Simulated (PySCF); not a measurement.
A PySCF script (with the pyscf-properties extension) for the NMR shieldings of SMILES ClC[Si@@H](OC(C)C)O[SiH3], C4H13ClO2Si2, on a GFN2-xTB geometry:

```python
import basis_set_exchange as bse
import numpy as np
from pyscf import gto, dft
from pyscf.prop import nmr

atoms = """
C    -2.649147   -0.365938   -1.409194
C    -1.610574    0.122956   -0.406749
C    -2.025171   -0.164652    1.031708
O    -0.390205   -0.541256   -0.673547
Si    1.098454    0.068644   -0.683259
C     2.196875   -1.479874   -0.706211
Cl    3.895814   -0.968992   -0.778459
O     1.396326    0.953055    0.636368
Si    2.150641    1.533603    1.954625
H    -2.778571   -1.440354   -1.308862
H    -2.316956   -0.149405   -2.420880
H    -3.601665    0.126546   -1.235137
H    -1.460605    1.202919   -0.528742
H    -2.951231    0.352055    1.268051
H    -2.167896   -1.234097    1.164838
H    -1.243803    0.172085    1.707773
H     1.362345    0.959332   -1.808450
H     2.024881   -2.105710   -1.576728
H     2.096325   -2.090588    0.188180
H     3.409296    0.819099    2.139117
H     2.337099    2.957968    1.689656
H     1.217356    1.291989    3.057519
"""
names = dict.fromkeys(["C", "O", "Si", "Cl", "H"], "pcSseg-1")
basis = {el: gto.basis.parse(bse.get_basis(n, elements=[el], fmt="nwchem")) for el, n in names.items()}
mol = gto.M(atom=atoms, basis=basis, charge=0, verbose=0)
mf = dft.RKS(mol, xc="PBE0")
mf.grids.level = 2
mf.grids.alignment = dft.numint.BLKSIZE   # the property module wants whole blocks of grid points
mf.conv_tol = 1e-9
mf.kernel()

calc = nmr.RKS(mf)   # GIAO
C = mf.mo_coeff
Co = C[:, mf.mo_occ > 0]
resp = mf.gen_response(singlet=True, hermi=2)
def vind(x):   # induced exchange potential for any number of trial vectors
    d = np.einsum("pi,xij,qj->xpq", C, 2 * x.reshape(-1, C.shape[1], Co.shape[1]), Co, optimize=True)
    return np.einsum("xpq,pi,qj->xij", resp(d - d.transpose(0, 2, 1)), C, Co, optimize=True).ravel()
mo1, _ = nmr.rhf.solve_mo1(calc, with_cphf=vind)
sigma = calc.kernel(mo1)
for i, s in enumerate(sigma):   # ppm
    w = np.linalg.eigvalsh((s + s.T) / 2)
    print("%2d %-2s iso %8.1f  s11 %8.1f  s22 %8.1f  s33 %8.1f" % (i, mol.atom_pure_symbol(i), w.mean(), *w))
```

Q: What does it print?

A: 
```
 0 C  iso    159.7  s11    141.3  s22    151.0  s33    186.7
 1 C  iso    117.8  s11     85.5  s22    111.5  s33    156.5
 2 C  iso    158.6  s11    139.5  s22    150.9  s33    185.3
 3 O  iso    240.5  s11    193.7  s22    259.5  s33    268.3
 4 Si iso    393.4  s11    376.5  s22    391.8  s33    412.0
 5 C  iso    154.8  s11    135.9  s22    143.7  s33    184.8
 6 Cl iso    974.6  s11    882.8  s22    937.4  s33   1103.5
 7 O  iso    299.0  s11    259.0  s22    295.9  s33    342.0
 8 Si iso    391.6  s11    354.5  s22    361.0  s33    459.3
 9 H  iso     30.5  s11     27.6  s22     28.7  s33     35.1
10 H  iso     30.2  s11     25.9  s22     28.6  s33     36.2
11 H  iso     30.7  s11     26.4  s22     28.2  s33     37.5
12 H  iso     27.6  s11     24.1  s22     27.8  s33     30.7
13 H  iso     30.6  s11     26.3  s22     28.2  s33     37.4
14 H  iso     30.4  s11     28.1  s22     28.4  s33     34.7
15 H  iso     30.1  s11     24.9  s22     30.2  s33     35.2
16 H  iso     26.9  s11     23.6  s22     24.8  s33     32.2
17 H  iso     29.0  s11     22.3  s22     29.1  s33     35.6
18 H  iso     28.9  s11     23.5  s22     28.4  s33     34.7
19 H  iso     26.4  s11     21.9  s22     26.4  s33     30.7
20 H  iso     26.5  s11     23.0  s22     24.5  s33     32.1
21 H  iso     26.5  s11     22.5  s22     25.6  s33     31.5
```

These numbers come from an equivalent density-fitted implementation of the same equations, which agrees with the script to about 0.01 ppm for H and up to a few tenths of a ppm for heavy atoms, so last digits may differ.

Q: Turn these shieldings into chemical shifts. Referencing at the same level of theory: ¹³C (σ = 186.93 ppm), ²⁹Si (σ = 349.16 ppm), ¹H (σ = 31.72 ppm) against TMS; ¹⁷O (σ = 336.08 ppm) vs H2O; HCl for ³⁵Cl (σ = 949.78 ppm).

A: Averaging equivalent atoms: C 1: 69.1; C 5: 32.1; C 2: 28.3; C 0: 27.3; O 3: 95.6; O 7: 37.1; Si 8: -42.5; Si 4: -44.3; Cl 6: -25; H 19/20/21: 5.26; H 16: 4.82; H 12: 4.17; H 18: 2.85; H 17: 2.75; H 13/14/15: 1.34; H 9/10/11: 1.25 ppm. Experimental scales use liquid or dissolved standards, which lie at an offset from isolated H2O (liquid H2O: subtract about 36 ppm).

Size and cost of the density-fitted run: 239 basis functions, 3.1 min wall time (2.4 min CPU) on 1 thread of an Intel Xeon, shared host; peak memory 1.1 GiB.
